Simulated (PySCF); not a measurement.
C₇H₈OS.
SMILES: `c1csc(C2COC2)c1`

All values: PBE0/def2-SVPD (PySCF, non-relativistic), on one gas-phase PBE0-D3(BJ)/def2-SVP geometry that isn't relaxed in the solvent. The solvent is an IEF-PCM continuum (Bondi radii, 1.10 Å for H, scaled by 1.2), and excitations are vertical TDDFT with non-equilibrium linear response and a frozen core. The model holds no explicit solvent molecules, cavitation or dispersion.

Gas-phase singlets (H = HOMO, L = LUMO):

| state | E (eV) | λ (nm) | f | leading configuration |
| --- | --- | --- | --- | --- |
| S1 | 5.511 | 225 | 0.179 | H→L 96% |
| S2 | 5.742 | 216 | 0.003 | H→L+1 94% |
| S3 | 5.820 | 213 | 0.058 | H-1→L 78% |
| S4 | 5.865 | 211 | 0.000 | H-2→L 98% |
| S5 | 6.221 | 199 | 0.000 | H-1→L+1 90% |

Problem. What are the lowest 5 singlets in benzene (ε = 2.271)?

Solution. 
| state | E (eV) | λ (nm) | f | leading configuration | change by rank (eV) |
| --- | --- | --- | --- | --- | --- |
| S1 | 5.433 | 228 | 0.242 | H→L 96% | -0.078 |
| S2 | 5.777 | 215 | 0.098 | H-1→L 82% | +0.035 |
| S3 | 5.780 | 214 | 0.004 | H→L+1 94% | -0.040 |
| S4 | 5.893 | 210 | 0.000 | H-2→L 98% | +0.028 |
| S5 | 6.265 | 198 | 0.000 | H-1→L+1 91% | +0.044 |

Problem. Give the list for acetonitrile (ε = 35.69), n² = 1.81.

Solution. 
```
state  E (eV)  λ (nm)      f  leading configuration  change by rank (eV)
   S1   5.446     228  0.227                H→L 96%               -0.065
   S2   5.806     214  0.088              H-1→L 81%               +0.064
   S3   5.850     212  0.004              H→L+1 94%               +0.030
   S4   5.920     209  0.000              H-2→L 98%               +0.055
   S5   6.296     197  0.000              H→L+2 90%               +0.075
```

Problem. The ground-state energy changes by -0.234 eV from gas to acetonitrile. By how much does the total energy of gas-phase S1 change?

Solution. E(S1) = E(S0) + excitation energy, so it changes by -0.234 − 0.065 = -0.299 eV: it is lowered more than the ground state, which is what a red shift means. This is the vertical state, with the slow part of the continuum still set for S0.

Problem. How do the frontier levels move from gas to acetonitrile?

Solution. 
| orbital | gas (eV) | solvent (eV) | change (eV) |
| --- | --- | --- | --- |
| LUMO+2 | 0.64 | 0.73 | +0.09 |
| LUMO+1 | 0.26 | 0.47 | +0.21 |
| LUMO | -0.60 | -0.55 | +0.05 |
| HOMO | -6.76 | -6.69 | +0.07 |
| HOMO-1 | -7.39 | -7.37 | +0.02 |
| HOMO-2 | -7.43 | -7.43 | 0.00 |
| HOMO-3 | -9.04 | -9.06 | -0.02 |

The HOMO–LUMO gap goes from 6.15 to 6.14 eV.

Cost: about 2 min of CPU time on one thread; the machine was shared, so the figure is rough. This is the whole response run at PBE0/def2-SVPD in acetonitrile, SCF included.

The values belong to the conformer `[cH:1]1[cH:2][s:3][c:4]([CH:5]2[CH2:6][O:7][CH2:8]2)[cH:9]1`: S3–C4–C5–C6 -132°.
